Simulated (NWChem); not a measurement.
System meant: CH₇InO; SMILES of its parts CO.[InH3]

Input file for NWChem:

```
start job
memory heap 200 mb stack 900 mb global 1100 mb
geometry units angstroms noautoz
  In    -0.019501    -0.770139     0.004378
  H     -0.772956    -0.965227    -1.547090
  H      1.657917    -1.183979     0.229608
  H     -1.024034    -0.573827     1.417064
  C     -0.458278     2.562890     0.057983
  O      0.506573     1.556729    -0.187890
  H     -0.754853     2.601317     1.119276
  H     -1.343624     2.315897    -0.542285
  H     -0.086723     3.550431    -0.259188
  H      1.323407     1.753940     0.285003
end
basis spherical
  In library def2-svp
  H library def2-svp
  C library def2-svp
  O library def2-svp
end
dft
  xc pbe0
  iterations 150
  mulliken
end
task dft energy
```

End of the output:

```
             Grid Information
             ----------------
          Grid used for XC integration:  medium
          Radial quadrature: Mura-Knowles
          Angular quadrature: Lebedev.
          Tag              B.-S. Rad. Rad. Pts. Rad. Cut. Ang. Pts.
          ---              ---------- --------- --------- ---------
          In                  1.55      123          11.0       590
          H                   0.35       45          13.0       434
          C                   0.70       49          11.0       434
          O                   0.60       49           9.0       434
          Grid pruning is: on
          Number of quadrature shells:   536
          Spatial weights used:  Erf1

          Convergence Information
          -----------------------
          Convergence aids based upon iterative change in
          total energy or number of iterations.
          Levelshifting, if invoked, occurs when the
          HOMO/LUMO gap drops below (HL_TOL):  1.00D-02
          DIIS, if invoked, will attempt to extrapolate
          using up to (NFOCK): 10 stored Fock matrices.

                    Damping( 0%)  Levelshifting(0.5)       DIIS
                  --------------- ------------------- ---------------
          dE  on:    start            ASAP                start
          dE off:    2 iters        150 iters           150 iters

      Screening Tolerance Information
      -------------------------------
          Density screening/tol_rho:  1.00D-10
          AO Gaussian exp screening on grid/accAOfunc:  14
          CD Gaussian exp screening on grid/accCDfunc:  20
          XC Gaussian exp screening on grid/accXCfunc:  20
          Schwarz screening/accCoul:  1.00D-08

      Superposition of Atomic Density Guess
      -------------------------------------

      charge =      49.0 In (Indium)

      symmetry species            s     p     d     f
      number of basis functions =10     7     6
      number of cont. functions = 4     4     2
      number of closed shells   = 5     3     2
      number of open shells     = 0     1     0
      open shell occupation     = 0     1     0
 ------------------------------------------------------------------------
 atomscf:atomd: error in atom scf                   0
 ------------------------------------------------------------------------
 ------------------------------------------------------------------------
  current input line :
    26: task dft energy
 ------------------------------------------------------------------------
 ------------------------------------------------------------------------
 This error has not yet been assigned to a category
 ------------------------------------------------------------------------
 For more information see the NWChem manual at https://nwchemgit.github.io

0:atomscf:atomd: error in atom scf:Received an Error in Communication
```

Task: Find the fault in this run and fix the input.

Result: The run crashed. Cause: the def2 basis of a heavy element holds valence functions alone and wants its effective core potential (without it all electrons must fit into that basis). This input runs:
```
start job
memory heap 200 mb stack 900 mb global 1100 mb
geometry units angstroms noautoz
  In    -0.019501    -0.770139     0.004378
  H     -0.772956    -0.965227    -1.547090
  H      1.657917    -1.183979     0.229608
  H     -1.024034    -0.573827     1.417064
  C     -0.458278     2.562890     0.057983
  O      0.506573     1.556729    -0.187890
  H     -0.754853     2.601317     1.119276
  H     -1.343624     2.315897    -0.542285
  H     -0.086723     3.550431    -0.259188
  H      1.323407     1.753940     0.285003
end
basis spherical
  * library def2-svp
end
ecp
  In library def2-ecp
end
dft
  xc pbe0
  iterations 150
  mulliken
end
task dft energy
```
It converges to -307.39946 Ha (PBE0/def2-SVP with def2 effective core potentials on In).
